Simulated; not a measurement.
All-electron atom: Yb III in [Xe] 4f14. Calculated with a radial shooting solver on a logarithmic mesh with Libxc functionals: Dirac Kohn-Sham, PBE, spin-unpolarised, spherical densities, point nucleus.

Radial electron density D(r) = 4 pi r^2 rho(r):

| r (bohr) | D(r) (e/bohr) |
|---|---|
| 0.001315 | 9.424 |
| 0.001531 | 11.87 |
| 0.001782 | 14.88 |
| 0.002074 | 18.55 |
| 0.002415 | 22.96 |
| 0.002811 | 28.20 |
| 0.003273 | 34.32 |
| 0.00381 | 41.33 |
| 0.004436 | 49.17 |
| 0.005164 | 57.68 |
| 0.006011 | 66.56 |
| 0.006998 | 75.38 |
| 0.008147 | 83.57 |
| 0.009485 | 90.44 |
| 0.01104 | 95.31 |
| 0.01285 | 97.64 |
| 0.01496 | 97.25 |
| 0.01742 | 94.53 |
| 0.02028 | 90.60 |
| 0.02361 | 87.23 |
| 0.02749 | 86.54 |
| 0.032 | 90.20 |
| 0.03725 | 98.56 |
| 0.04337 | 109.9 |
| 0.05048 | 120.6 |
| 0.05877 | 126.1 |
| 0.06842 | 123.5 |
| 0.07965 | 113.7 |
| 0.09199 | 102.9 |
| 0.1071 | 96.71 |
| 0.1247 | 99.85 |
| 0.1451 | 108.9 |
| 0.169 | 114.1 |
| 0.1967 | 106.6 |
| 0.229 | 86.82 |
| 0.2666 | 65.57 |
| 0.3103 | 54.90 |
| 0.3613 | 57.28 |
| 0.4206 | 63.98 |
| 0.4896 | 64.27 |
| 0.57 | 54.98 |
| 0.6636 | 40.96 |
| 0.7725 | 28.59 |
| 0.8994 | 20.60 |
| 1.047 | 15.98 |
| 1.219 | 12.63 |
| 1.419 | 9.366 |
| 1.652 | 6.178 |
| 1.923 | 3.536 |
| 2.239 | 1.737 |
| 2.606 | 0.7290 |
| 3.034 | 0.2611 |
| 3.532 | 0.07968 |
| 4.112 | 0.02083 |
| 4.787 | 0.004720 |
| 5.573 | 0.0009196 |
| 6.488 | 0.0001472 |

D(r) has 4 maxima, at r = 0.0136, 0.0607, 0.169, 0.456 bohr, and minima at 0.0262, 0.110, 0.323 bohr, inside which lie 2.01, 11.13, 29.74 electrons.

The calculation behind this took 0.18 s of wall time on one thread (processor not recorded).
